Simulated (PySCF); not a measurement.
Isomers of C8H9F, one GFN2-xTB conformer each. Single-point energies are computed at PBE0/pcSseg-1 (PySCF, gas phase, no added dispersion term), electronic only.

Question: Rank them by PBE0/pcSseg-1 energy, lowest first (kcal/mol).
A. `[CH3:1][C:2]1=[C:3]([F:4])[CH:5]=[CH:6][CH:7]=[CH:8][CH2:9]1` with C2–C3–C5–C6 32°, C5–C6–C7–C8 -34°, C7–C8–C9–C2 72°, C1–C2–C9–C8 112°
B. `CC1=CC(C)=CC(F)=C1` (5-fluoro-m-xylene)

Answer: B (0.0), A (34.3).

As drawn, the lower has an aromatic ring, which the higher lacks; the higher has a C=C bond outside aromatic rings, which the lower lacks. GFN2-xTB itself gives, in the same order: 0.0, 33.6. Both levels put the same isomer lowest.

Q: Which frontier levels, dipoles and rotational constants go with these structures?

A: 
```
          SMILES  HOMO (eV, PBE0/pcSseg-1)  LUMO (eV)  dipole (D)      A, B, C (MHz)
 Cc1cc(C)cc(F)c1                     -7.00      -0.30        2.00  1782, 1754, 893.7
CC1=C(F)C=CC=CC1                     -6.46      -1.12        1.71   2393, 1682, 1082
```

Time and hardware: of two timed runs behind this (PBE0/pcSseg-1 NMR shielding; inputs of 18 atoms), the shorter needed 48 s of wall time and the longer 50 s, on one thread of Arm Neoverse N1. The hosts were shared with other jobs, which can slow a run.
